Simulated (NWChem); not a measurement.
System: C₂H₅NOSi; SMILES CC1=N[SiH2]O1

Parts of the log:

```
             Northwest Computational Chemistry Package (NWChem) 7.3.0
             --------------------------------------------------------

                             Geometry "geometry" -> ""
                             -------------------------

 Output coordinates in angstroms (scale by  1.889725989 to convert to a.u.)

  No.       Tag          Charge          X              Y              Z
 ---- ---------------- ---------- -------------- -------------- --------------
    1 C                    6.0000     0.00453300     2.19041100    -0.00016800
    2 C                    6.0000     0.10452600     0.70168000     0.00133600
    3 N                    7.0000     1.15422500    -0.05289200     0.00850400
    4 Si                  14.0000    -0.02221900    -1.37548900    -0.00060300
    5 O                    8.0000    -1.09992500    -0.01311700    -0.00724200
    6 H                    1.0000    -0.56657000     2.52572800     0.87261800
    7 H                    1.0000     1.00286900     2.63036100     0.01643100
    8 H                    1.0000    -0.53609800     2.52548800    -0.89235000
    9 H                    1.0000    -0.12213100    -2.21106800    -1.22114300
   10 H                    1.0000    -0.14021600    -2.21321500     1.21685500

 Effective nuclear repulsion energy (a.u.)     225.1913226236

                                 NWChem DFT Module
                                 -----------------

 Summary of "ao basis" -> "ao basis" (spherical)
 ------------------------------------------------------------------------------
       Tag                 Description            Shells   Functions and Types
 ---------------- ------------------------------  ------  ---------------------
 C                           6-31g*                  6       14   3s2p1d
 N                           6-31g*                  6       14   3s2p1d
 Si                          6-31g*                  8       18   4s3p1d
 O                           6-31g*                  6       14   3s2p1d
 H                           6-31g*                  2        2   2s

 in cosmo_initialize ...
 calling solv_data for solv:h2o

 solvent parameters
 solvname_short: h2o
 solvname_long:  water
 dielec:       78.4000
 dielecinf:     1.7769
 aqueous SMD model solvent descriptors
 dielec:       78.4000
 sola:          0.8200

[...]

                                COSMO-SMD solvation results
                                ---------------------------

             internal energy in gas <Psi(g)|H|Psi(g)> =      -498.696567472498
         internal energy in solvent <Psi(s)|H|Psi(s)> =      -498.695258012601
                               delta internal energy  =         0.001309459897 (    0.82 kcal/mol)
   total free energy in solvent <Psi(s)|H+V/2|Psi(s)> =      -498.706983411367
 polarization energy contribution <Psi(s)|V/2|Psi(s)> =        -0.011725398766 (   -7.36 kcal/mol)
    total free energy in solvent including G(SMD-CDS) =      -498.704077831099
                       G(SMD-CDS) energy contribution =         0.002905580268 (    1.82 kcal/mol)
     1 M fixed-concentration free energy of solvation =        -0.007510358601 (   -4.71 kcal/mol)

                       DFT Final Molecular Orbital Analysis
                       ------------------------------------

 Vector   21  Occ=2.000000D+00  E=-3.434943D-01
              MO Center= -2.6D-01, -1.1D+00, -2.4D-03, r^2= 3.8D+00
   Bfn.  Coefficient  Atom+Function         Bfn.  Coefficient  Atom+Function
  ----- ------------  ---------------      ----- ------------  ---------------
    51      0.294009   4 Si pz               65     -0.284110   5 O  pz
    82     -0.273802   9 H  s                84      0.274057  10 H  s
    81     -0.214678   9 H  s                83      0.214884  10 H  s
    69     -0.209396   5 O  pz               19     -0.156528   2 C  pz
     5      0.131670   1 C  pz               47     -0.119673   4 Si pz

 Vector   22  Occ=2.000000D+00  E=-2.837429D-01
              MO Center=  1.9D-01,  6.1D-02,  1.9D-03, r^2= 2.0D+00
   Bfn.  Coefficient  Atom+Function         Bfn.  Coefficient  Atom+Function
  ----- ------------  ---------------      ----- ------------  ---------------
    33      0.428861   3 N  pz               65     -0.403148   5 O  pz
    37      0.342265   3 N  pz               69     -0.330368   5 O  pz
    19      0.205239   2 C  pz               23      0.106253   2 C  pz
    76     -0.076054   6 H  s                80      0.076084   8 H  s
     5     -0.056820   1 C  pz               59     -0.056883   4 Si d  1

 Vector   23  Occ=2.000000D+00  E=-2.790761D-01
              MO Center=  7.3D-01,  1.1D-02,  5.1D-03, r^2= 2.1D+00
   Bfn.  Coefficient  Atom+Function         Bfn.  Coefficient  Atom+Function
  ----- ------------  ---------------      ----- ------------  ---------------
    31      0.426796   3 N  px               35      0.320606   3 N  px
    63      0.307981   5 O  px               32      0.245965   3 N  py
    67      0.246766   5 O  px               49     -0.196268   4 Si px
    34      0.178091   3 N  s                50     -0.149266   4 Si py
    36      0.134235   3 N  py               30      0.127381   3 N  s

 Vector   24  Occ=0.000000D+00  E=-1.079801D-02
              MO Center= -1.1D-02, -1.5D+00, -5.2D-04, r^2= 3.6D+00
   Bfn.  Coefficient  Atom+Function         Bfn.  Coefficient  Atom+Function
  ----- ------------  ---------------      ----- ------------  ---------------
    53      0.846827   4 Si px               49      0.439607   4 Si px
    66      0.403643   5 O  s                34     -0.363818   3 N  s
    36      0.202546   3 N  py               54     -0.196457   4 Si py
    68     -0.180518   5 O  py               45     -0.154736   4 Si px
    17      0.142216   2 C  px               78     -0.131345   7 H  s

[...]
```

Level: B3LYP/6-31G* (spherical d), SMD on the gas-phase geometry. The geometry was optimised at B3LYP/6-31G* (spherical d). Solvent: water.

Task: Which NWChem input produces such a log?

Result: One answer among several that fit: the input that was run:
```
start job
memory heap 200 mb stack 900 mb global 1100 mb
geometry units angstroms noautosym nocenter noautoz
  C      0.004533     2.190411    -0.000168
  C      0.104526     0.701680     0.001336
  N      1.154225    -0.052892     0.008504
  Si    -0.022219    -1.375489    -0.000603
  O     -1.099925    -0.013117    -0.007242
  H     -0.566570     2.525728     0.872618
  H      1.002869     2.630361     0.016431
  H     -0.536098     2.525488    -0.892350
  H     -0.122131    -2.211068    -1.221143
  H     -0.140216    -2.213215     1.216855
end
basis spherical
  * library 6-31g*
end
dft
  xc b3lyp
  iterations 150
end
cosmo
  do_cosmo_smd true
  solvent water
end
task dft energy
```
